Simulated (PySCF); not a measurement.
C6H13, charge +1, singlet, geometry from GFN2-xTB (a state made from the parent by changing its charge); B3LYP/6-31G in PySCF.

Here is a job for PySCF.
```python
from pyscf import gto, scf, dft

mol = gto.Mole()
mol.atom = '''
    C     2.295430   -0.421886    0.880919
    C     1.546876   -0.126130   -0.307409
    C     0.441087    0.756802   -0.378294
    C    -0.901946   -0.144096   -0.448338
    C    -2.035779    0.789880   -0.828142
    C    -1.144128   -0.808565    0.891168
    H     1.899504    0.041530    1.781743
    H     2.450162   -1.498402    1.008494
    H     3.321290   -0.057493    0.717056
    H     1.815897   -0.670914   -1.208841
    H     0.342936    1.419340    0.479996
    H     0.415968    1.302532   -1.322352
    H    -0.760644   -0.893413   -1.229772
    H    -2.955800    0.209293   -0.875091
    H    -2.170598    1.574224   -0.088009
    H    -1.882519    1.245159   -1.802596
    H    -1.219364   -0.075096    1.690328
    H    -2.092669   -1.340838    0.847397
    H    -0.373399   -1.531944    1.142214
'''
mol.basis = '6-31g'
mol.charge = 1
mol.spin = 0
mol.verbose = 4
mol.build()

mf = dft.RKS(mol)
mf.xc = 'b3lyp'
mf.kernel()
```

What does PySCF print? Leave out banner, timings and long lists.


```
PySCF version 2.14.0

[INPUT] verbose = 4
[INPUT] num. atoms = 19
[INPUT] num. electrons = 48
[INPUT] charge = 1
[INPUT] spin (= nelec alpha-beta = 2S) = 0
[INPUT] symmetry False subgroup None
[INPUT] Mole.unit = angstrom
[INPUT] Symbol           X                Y                Z      unit          X                Y                Z       unit  Magmom
[INPUT]  1 C      2.295430000000  -0.421886000000   0.880919000000 AA    4.337734038110  -0.797248995788   1.664695647926 Bohr   0.0
[INPUT]  2 C      1.546876000000  -0.126130000000  -0.307409000000 AA    2.923171988663  -0.238351156091  -0.580918818226 Bohr   0.0
[INPUT]  3 C      0.441087000000   0.756802000000  -0.378294000000 AA    0.833533627106   1.430148510523  -0.714872054566 Bohr   0.0
[INPUT]  4 C     -0.901946000000  -0.144096000000  -0.448338000000 AA   -1.704430919147  -0.272301975645  -0.847236031235 Bohr   0.0
[INPUT]  5 C     -2.035779000000   0.789880000000  -0.828142000000 AA   -3.847064760141   1.492656871271  -1.564961572250 Bohr   0.0
[INPUT]  6 C     -1.144128000000  -0.808565000000   0.891168000000 AA   -2.162088571446  -1.527966403909   1.684063450976 Bohr   0.0
[INPUT]  7 H      1.899504000000   0.041530000000   1.781743000000 AA    3.589542332516   0.078480325953   3.367006294361 Bohr   0.0
[INPUT]  8 H      2.450162000000  -1.498402000000   1.008494000000 AA    4.630135140817  -2.831569404501   1.905777458267 Bohr   0.0
[INPUT]  9 H      3.321290000000  -0.057493000000   0.717056000000 AA    6.276328480257  -0.108646024080   1.355039455976 Bohr   0.0
[INPUT] 10 H      1.815897000000  -0.670914000000  -1.208841000000 AA    3.431548000419  -1.267843713136  -2.284378418145 Bohr   0.0
[INPUT] 11 H      0.342936000000   1.419340000000   0.479996000000 AA    0.648055118254   2.682163877640   0.907060980887 Bohr   0.0
[INPUT] 12 H      0.415968000000   1.302532000000  -1.322352000000 AA    0.786065596583   2.461428748482  -2.498883120271 Bohr   0.0
[INPUT] 13 H     -0.760644000000  -0.893413000000  -1.229772000000 AA   -1.437408838294  -1.688305886126  -2.323932275659 Bohr   0.0
[INPUT] 14 H     -2.955800000000   0.209293000000  -0.875091000000 AA   -5.585652478989   0.395506449789  -1.653682324072 Bohr   0.0
[INPUT] 15 H     -2.170598000000   1.574224000000  -0.088009000000 AA   -4.101835746529   2.974852218717  -0.166312906497 Bohr   0.0
[INPUT] 16 H     -1.882519000000   1.245159000000  -1.802596000000 AA   -3.557445334290   2.353009491537  -3.406412753236 Bohr   0.0
[INPUT] 17 H     -1.219364000000  -0.075096000000   1.690328000000 AA   -2.304264006154  -0.141910873050   3.194256980684 Bohr   0.0
[INPUT] 18 H     -2.092669000000  -1.340838000000   0.847397000000 AA   -3.954571279367  -2.533816597410   1.601348248778 Bohr   0.0
[INPUT] 19 H     -0.373399000000  -1.531944000000   1.142214000000 AA   -0.705621845186  -2.894954598171   2.158471635644 Bohr   0.0

nuclear repulsion = 249.514471052534
number of shells = 56
number of NR pGTOs = 184
number of NR cGTOs = 80
basis = 6-31g
ecp = {}

******** <class 'pyscf.dft.rks.RKS'> ********
method = RKS
initial guess = minao
damping factor = 0
level_shift factor = 0
DIIS = <class 'pyscf.scf.diis.CDIIS'>
diis_start_cycle = 1
diis_space = 8
diis_damp = 0
SCF conv_tol = 1e-09
SCF conv_tol_grad = None
SCF max_cycles = 50
direct_scf = True
direct_scf_tol = 1e-13
XC library pyscf.dft.libxc version 7.1.2
    S. Lehtola, C. Steigemann, M. J. T. Oliveira, and M. A. L. Marques,  SoftwareX 7, 1–5 (2018)
XC functionals = b3lyp
    P. J. Stephens, F. J. Devlin, C. F. Chabalowski, and M. J. Frisch,  J. Phys. Chem. 98, 11623 (1994)
radial grids:
    Treutler-Ahlrichs [JCP 102, 346 (1995); DOI:10.1063/1.469408] (M4) radial grids

becke partition: Becke, JCP 88, 2547 (1988); DOI:10.1063/1.454033
pruning grids: <function nwchem_prune>
grids dens level: 3
symmetrized grids: False
atomic radii adjust function: <function treutler_atomic_radii_adjust>
small_rho_cutoff = 0
Set gradient conv threshold to 3.16228e-05
Initial guess from minao.
tot grids = 212216
init E= -236.748259459683
  HOMO = -0.367814686204744  LUMO = -0.162241722304709  gap/eV = 5.59393
cycle= 1 E= -236.050153047212  delta_E= 0.698  |g|= 0.454  |ddm|= 3.54
  HOMO = -0.445971376131267  LUMO = -0.357142828360637  gap/eV = 2.41715
cycle= 2 E= -235.965310448231  delta_E= 0.0848  |g|= 0.704  |ddm|= 1.19
  HOMO = -0.509253166695436  LUMO = -0.312920653370606  gap/eV = 5.34248
cycle= 3 E= -236.103958162951  delta_E= -0.139  |g|= 0.129  |ddm|= 0.778
  HOMO = -0.506842928826183  LUMO = -0.323396234423198  gap/eV = 4.99184
cycle= 4 E= -236.10859854898  delta_E= -0.00464  |g|= 0.0254  |ddm|= 0.151
  HOMO = -0.507325404510692  LUMO = -0.322400172560029  gap/eV = 5.03207
cycle= 5 E= -236.10875662234  delta_E= -0.000158  |g|= 0.00679  |ddm|= 0.0261
  HOMO = -0.506599289950637  LUMO = -0.320994518783875  gap/eV = 5.05056
cycle= 6 E= -236.108768990651  delta_E= -1.24e-05  |g|= 0.00136  |ddm|= 0.00872
  HOMO = -0.506790243540763  LUMO = -0.321242333683379  gap/eV = 5.04902
cycle= 7 E= -236.108769571327  delta_E= -5.81e-07  |g|= 0.000266  |ddm|= 0.00243
  HOMO = -0.50678239701888  LUMO = -0.32126223793292  gap/eV = 5.04826
cycle= 8 E= -236.108769589879  delta_E= -1.86e-08  |g|= 0.000109  |ddm|= 0.000368
  HOMO = -0.50678021225352  LUMO = -0.321266959280055  gap/eV = 5.04807
cycle= 9 E= -236.108769593047  delta_E= -3.17e-09  |g|= 1.5e-05  |ddm|= 0.000114
  HOMO = -0.506779586151065  LUMO = -0.321267388186673  gap/eV = 5.04804
cycle= 10 E= -236.108769593119  delta_E= -7.22e-11  |g|= 3.59e-06  |ddm|= 2.57e-05
  HOMO = -0.506779117601698  LUMO = -0.321268140061021  gap/eV = 5.04801
Extra cycle  E= -236.10876959312  delta_E= -5.68e-13  |g|= 4.47e-06  |ddm|= 1.1e-05
converged SCF energy = -236.10876959312
```
